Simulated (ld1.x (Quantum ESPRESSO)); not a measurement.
## promethium PAW: all-electron and pseudo phase curves

| Item | Value |
| --- | --- |
| Element | promethium |
| Generator | ld1.x (Quantum ESPRESSO) 7.5 |
| Type | PAW |
| Functional | PBEsol |
| Relativity | scalar-relativistic |
| Frozen core | [Kr] 4d10 |
| Valence charge | 15 |
| Reference configuration | 4f4 5s2 5p6 5d0 6s0 6p0 (charge +3) |
| Partial waves | 5s (bound): rcut 1.75, rcutus 2.15 bohr; 6s (bound, empty): rcut 1.75, rcutus 2.15 bohr; 5p (bound): rcut 2.05, rcutus 2.40 bohr; 6p (bound, empty): rcut 2.05, rcutus 2.40 bohr; 5d (bound, empty): rcut 2.85, rcutus 3.70 bohr; 5d channel at 1.1 Ry: rcut 2.85, rcutus 3.70 bohr; 4f (bound): rcut 1.15, rcutus 1.35 bohr; 4f channel at 0.55 Ry: rcut 1.15, rcutus 1.35 bohr |
| Local potential | all-electron potential smoothed inside 3.55 bohr (lloc = -1) |
| Core correction | Bessel-smoothed model core inside 1.35 bohr |
| Augmentation charge | PSQ, radius 0.95 bohr |

The phase is arctan(r·u′/u) with u = r·R(r), unwrapped; energies in Ry, scanned from -7 to 5 Ry. A pole is an energy at which the radial function vanishes at the test radius. The pseudo phase is shifted by a multiple of π to meet the all-electron one at the reference energy, and phase errors are pseudo minus all-electron; the curves can meet again beyond the range given. Levels narrower than the energy grid can be missing from the lists of poles. n/a: not evaluated, since a narrow level or a reset projector energy made the automatic matching unsafe.

Question: For each channel, where are the poles, and over which energies does the pseudopotential scatter like the atom?

Answer:

| channel | radius (bohr) | reference energy (Ry) | poles, all-electron | poles, pseudo | unbroken range about the reference energy with phases within 0.05 rad | phase error 1 Ry above the reference energy (rad) |
| --- | --- | --- | --- | --- | --- | --- |
| s | 3.99 | -1.58 | -1.00, 2.92 | -0.99, 3.62 | below 0.2 | +0.006 |
| p | 3.99 | -1.21 | -3.60, -0.26, 3.87 | -3.60, -0.25, 4.67 | below 1.0 | +0.003 |
| d | 3.99 | -1.78 | -1.67, 1.13 | -1.67, 1.13 | below -0.7 | +0.037 |
| f | 3.99 | -2.33 | 0.19, 3.23 | 0.20, 3.92 | n/a | n/a |

Phases in the f channel:

| E (Ry) | all-electron | pseudo |
| --- | --- | --- |
| -7.00 | 1.469 | 1.469 |
| -6.74 | 1.467 | 1.467 |
| -6.48 | 1.465 | 1.465 |
| -6.22 | 1.462 | 1.462 |
| -5.96 | 1.459 | 1.459 |
| -5.70 | 1.456 | 1.456 |
| -5.44 | 1.453 | 1.453 |
| -5.18 | 1.450 | 1.450 |
| -4.92 | 1.446 | 1.446 |
| -4.66 | 1.441 | 1.442 |
| -4.40 | 1.437 | 1.437 |
| -4.14 | 1.431 | 1.431 |
| -3.88 | 1.425 | 1.425 |
| -3.62 | 1.418 | 1.419 |
| -3.36 | 1.411 | 1.411 |
| -3.10 | 1.401 | 1.401 |
| -2.84 | 1.389 | 1.390 |
| -2.58 | 1.374 | 1.375 |
| -2.32 | -1.704 | -1.704 |
| -2.06 | -1.798 | -1.797 |
| -1.80 | -1.830 | -1.827 |
| -1.54 | -1.876 | -1.871 |
| -1.28 | -1.952 | -1.942 |
| -1.02 | -2.111 | -2.087 |
| -0.76 | -2.618 | -2.523 |
| -0.50 | -3.949 | -3.842 |
| -0.24 | -4.474 | -4.451 |
| 0.02 | -4.646 | -4.639 |
| 0.28 | -4.740 | -4.738 |
| 0.54 | -4.814 | -4.814 |
| 0.80 | -4.897 | -4.895 |
| 1.06 | -5.030 | -5.015 |
| 1.32 | -5.374 | -5.274 |
| 1.58 | -6.650 | -6.147 |
| 1.84 | -7.430 | -7.212 |
| 2.10 | -7.634 | -7.529 |
| 2.36 | -7.724 | -7.653 |
| 2.62 | -7.778 | -7.720 |
| 2.88 | -7.815 | -7.763 |
| 3.14 | -7.845 | -7.793 |
| 3.40 | -7.871 | -7.817 |
| 3.66 | -7.896 | -7.837 |
| 3.92 | -7.923 | -7.854 |
| 4.18 | -7.956 | -7.870 |
| 4.44 | -8.001 | -7.885 |
| 4.70 | -8.074 | -7.900 |
| 4.96 | -8.232 | -7.915 |

Run time: the run behind this needed 1.2 s of wall time on one thread (processor not recorded).
